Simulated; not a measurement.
A set of 12 reactions (substitution), with CCSD(T)/CBS values in kJ/mol:

```tsv
reaction	ΔE
`CC(C)C` + `[NH2][Zr]([Cl])([Cl])[Cl]` → `CC(C)[NH][Zr]([Cl])([Cl])[Cl]` + CH₄	2.4
`C=CC1CC1` + `CCCCO` → `C=COCCCC` + `C1CC1`	24.2
`BC(=C)SC` + `O[SiH](O)[SiH3]` → `CO[SiH](O)[SiH3]` + `BC(=C)S`	47.9
`OC[S][GeH3]` + NH₃ → `NC[S][GeH3]` + H₂O	-19.9
`C[SiH2]C#N` + `N[SiH](O)Br` → `CN[SiH](O)Br` + `N#C[SiH3]`	90.1
`COCS` + `[SH][GaH2]` → `C[S][GaH2]` + `OCS`	-12.4
`C[SiH](Br)Br` + `COC(=O)O` → `COC(=O)OC` + `Br[SiH2]Br`	101.0
`O[CH2][SnH3]` + `OB[SiH3]` → `OCOB[SiH3]` + `[SnH4]`	15.4
`[CH3][GeH2][CH]=[Se]` + `OC(O)[SeH]` → `C[Se]C(O)O` + `[GeH3][CH]=[Se]`	24.6
`CC(=N)SBO` + `O[SiH2]O` → `CC(=N)O[SiH2]O` + `OBS`	-24.7
`CC1CCCS1` + `[SH][Ti]([Cl])([Cl])[Cl]` → `C[S][Ti]([Cl])([Cl])[Cl]` + `C1CCSC1`	11.3
`CC1SB1F` + `O[Si]1(Cl)CO1` → `CO[Si]1(Cl)CO1` + `FB1CS1`	63.9
```

Isolated molecules relaxed with PBE0-D4/def2-TZVP; ΔE leaves out vibrations. CBS: MP2 limit from def2 TZ/QZ plus the TZ coupled-cluster correction, frozen cores. This one scheme is used for every species. Functionals use def2-TZVPP. B3LYP here is the variant with VWN-RPA as its local correlation; programs differ in this. Elements past krypton have def2 core potentials. For Br, Ga, Ge, Se, Sn, Ti, Zr outer-core shells are correlated without core-valence functions, which leaves a few kJ/mol of doubt a bond. Scalar relativity is left out up to krypton. One conformer a species, not always the lowest.

Task: Give the mean, mean absolute and largest difference (level minus CCSD(T)/CBS, kJ/mol) for: PBE-D4, r2SCAN-D4, ωB97X-V, B2PLYP, PBE, r2SCAN, PBE0, B3LYP, SCS-MP2/def2-TZVPP, CCSD/def2-TZVPP, CCSD(T)/def2-TZVPP, MP2/def2-QZVPP, SCS-MP2/def2-QZVPP, HF/CBS(def2). (Best estimate.)

Result: Computed: 
| level | mean | mean absolute | largest |
| --- | --- | --- | --- |
| PBE-D4 | -0.8 | 2.9 | -8.7 |
| r2SCAN-D4 | -0.3 | 4.3 | -9.7 |
| ωB97X-V | -3.7 | 6.4 | -13.6 |
| B2PLYP | -1.3 | 4.0 | 6.1 |
| PBE | 0.4 | 3.4 | 10.3 |
| r2SCAN | 0.2 | 4.4 | 9.1 |
| PBE0 | 0.1 | 3.2 | 9.8 |
| B3LYP | -1.5 | 6.4 | 11.3 |
| SCS-MP2/def2-TZVPP | -1.6 | 2.5 | -5.1 |
| CCSD/def2-TZVPP | -1.9 | 4.3 | -8.9 |
| CCSD(T)/def2-TZVPP | -1.9 | 3.6 | -8.7 |
| MP2/def2-QZVPP | 1.8 | 3.5 | 6.6 |
| SCS-MP2/def2-QZVPP | -0.4 | 1.0 | -2.7 |
| HF/CBS(def2) | -5.0 | 11.8 | -22.0 |

The largest T1 diagnostic in the set is 0.026, for `[SH][Ti]([Cl])([Cl])[Cl]` (customary mark 0.02).

CCSD(T)/CBS is a level of theory with its own doubt, and the functionals carry their triple-zeta basis error, so these figures describe this set and don't rank the functionals.

Wall times of runs on species here (3 to 19 atoms): PBE-D4/def2-TZVPP single point (48 runs), 0.25 to 13 s each on 2 to 8 threads, plus one NVIDIA H100 GPU for 4 of the runs; wB97X-V/def2-TZVPP single point (48 runs), 0.5 to 26 s each on 2 to 8 threads, plus one NVIDIA H100 GPU for 4 of the runs; MP2/def2-QZVPP single point (40 runs), 4.2 to 53 s each on 2 to 8 threads, plus one NVIDIA H100 GPU for 5 of the runs; PBE0-D4/def2-TZVP vibrational analysis (38 runs), 0.8 s to 5.7 min each on 2 to 8 threads, plus one NVIDIA H100 GPU for 3 of the runs. They ran on various AMD EPYC, Arm Neoverse and Intel Xeon processors (where recorded). Some hosts and some GPUs were shared, and the program was a development build.
